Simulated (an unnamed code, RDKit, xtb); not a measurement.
System: hexafluoro-λ6-sulfane, SF6, charge 0, multiplicity 1. SMILES: FS(F)(F)(F)(F)F

Atoms: F1, S2, F3, F4, F5, F6, F7. Bonds: F1-S2, S2-F3, S2-F4, S2-F5, S2-F6, S2-F7.

Optimised bond lengths (Å) and angles (degrees) at several levels: GFN-FF with xtb; GFN1-xTB with xtb; GFN2-xTB with xtb; B3LYP-D3(BJ)/def2-TZVP with the unnamed code.

```
coordinate  GFN-FF  GFN1-xTB  GFN2-xTB  B3LYP-D3(BJ)/def2-TZVP
----------  ------  --------  --------  ----------------------
F1-S2        1.576     1.605     1.590                   1.578
S2-F3        1.576     1.605     1.590                   1.578
F1-S2-F3      90.0      90.0      90.0                    90.0
F1-S2-F7     180.0     180.0     180.0                   180.0
```
